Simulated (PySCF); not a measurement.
TDDFT excited states: C4H11Sb

Compound: SbMe2Et, C4H11Sb.
Bonds: Sb1–C2, Sb1–C6, Sb1–C10, C10–C11. Hydrogens: H3, H4, H5 on C2; H7, H8, H9 on C6; H12, H13 on C10; H14, H15, H16 on C11.

Level of theory: TDDFT wB97X-D/def2-SVPD, vertical, gas phase, core orbitals frozen in the response, def2 core potentials past Kr in PySCF. Isolated species at its PBE0-D3(BJ)/def2-SVP geometry (one conformer only). Spin–orbit coupling is left out.

What does the calculation give for the low-lying excited states?

```tsv
state	E (eV)	λ (nm)	f	|μ| (D)	main configurations (H = HOMO, L = LUMO)
S1	5.68	218.3	0.138	2.53	H→L (85%), H→L+1 (9%)
S2	5.75	215.4	0.174	2.82	H→L+1 (85%), H→L (8%)
S3	6.41	193.6	0.155	2.52	H→L+2 (71%), H→L+3 (24%)
S4	6.99	177.5	0.199	2.74	H→L+3 (71%), H→L+2 (24%)
S5	7.03	176.4	0.036	1.16	H-1→L (65%), H-1→L+1 (13%)
S6	7.21	171.9	0.087	1.78	H-1→L+1 (62%), H-1→L (12%)
S7	7.48	165.8	0.137	2.20	H-2→L+1 (44%), H-2→L (27%), H-1→L (9%)
S8	7.71	160.7	0.144	2.21	H-2→L (38%), H-2→L+1 (29%), H-1→L+1 (12%)
S9	7.82	158.5	0.030	1.00	H→L+4 (65%), H→L+5 (11%), H-2→L (10%)
S10	7.94	156.2	0.027	0.95	H→L+5 (36%), H→L+6 (21%), H-1→L+2 (18%)
```

Triplets (Tamm–Dancoff): T1 4.77 eV, H→L (58%), H→L+1 (31%); T2 4.84 eV, H→L+1 (59%), H→L (30%); T3 6.28 eV, H→L+3 (29%), H→L+2 (20%), H-1→L+1 (17%); T4 6.36 eV, H→L+2 (51%), H-1→L+1 (21%), H-1→L (15%).

The lowest singlet comes at 218 nm (548 kJ/mol) in the ultraviolet; it is of moderate strength; its leading configuration is HOMO→LUMO (85%). The strongest level in the table is S4 at 6.99 eV (177 nm, f = 0.199). Löwdin shares by element: HOMO antimony 60%, carbon 31% or more; LUMO antimony 42%, carbon 29% or more (atoms not listed hold the other 29%). Weighted by f, the mean energy of these states is 6.77 eV. Orbital energies (eV): HOMO-3 -11.66, HOMO-2 -10.01, HOMO-1 -9.56, HOMO -8.08, LUMO 1.77, LUMO+1 1.85, LUMO+2 2.32. The listed states span 2.25 eV, and the widest gap between neighbours is 0.65 eV (S2 to S3). The vertical ionisation energy (ΔSCF) is 8.32 eV, 0.39 eV above S10. Singlets were solved by full linear response, triplets in the Tamm–Dancoff approximation.

The TDDFT wB97X-D/def2-SVPD run behind this (16 atoms in its input) needed 69 s of wall time on one thread of Arm Neoverse V1, with a peak memory of 1.1 GiB. The host was shared, so the time is rough.
